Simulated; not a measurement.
Values are calculated unless marked as measured or tabulated.
All-electron atom: C in [He] 2s2 2p2.

Code: a radial shooting solver on a logarithmic mesh with Libxc functionals. Model: scalar-relativistic Kohn-Sham, r2SCAN, spin-polarised, spherical densities, finite nucleus; open shells are filled with parallel spins first; meta-GGA in the generalised Kohn-Sham scheme; Fermi nuclear charge, rms radius 2.4702 fm.

Energy parts (eV):
| part | energy |
|---|---|
| total | -1029.515 |
| kinetic | 1027.009 |
| electron-nucleus | -2400.153 |
| Hartree | 484.299 |
| exchange-correlation | -140.671 |

Orbitals (lengths in bohr, moments of r in powers of bohr; <r^-3> diverges for s and p1/2):
orbital,occ.,eigenvalue (eV),<r^4>,<r>,<r^-3>,<r^2>
1s up,1,-277.1620,0.02619,0.2704,-,0.09912
1s down,1,-276.1696,0.02542,0.2692,-,0.09803
2s up,1,-15.7037,16.26,1.551,-,2.902
2s down,1,-11.9475,20.56,1.625,-,3.208
2p up,2,-6.3824,35.46,1.727,1.761,3.845
2p down,0,-2.9707,52.06,1.894,1.495,4.644

The highest occupied level is 2p up at -6.382 eV. For comparison, the ionisation energy in NIST's Atomic Spectra Database is 11.260 eV (measured). In exact Kohn-Sham theory the highest level is minus the ionisation energy, but local and semilocal functionals leave it too shallow, through self-interaction and a potential that decays too fast; potentials with the right tail come closer. The density falls to 0.001 e/bohr^3 at r = 3.63 bohr. Spin moment in Bohr magnetons: 2. The electron density at the nucleus is 130 e/bohr^3 (large components only). The spin density at the nucleus is 0.0458 e/bohr^3 (1s -0.3186, 2s 0.3644). Summed over all electrons, <r^2> = 14.00 bohr^2, which gives a Langevin (diamagnetic) susceptibility term of -11.1 x 10^-6 cm^3/mol.

The calculation behind this took 0.1 s of wall time on one thread (processor not recorded).
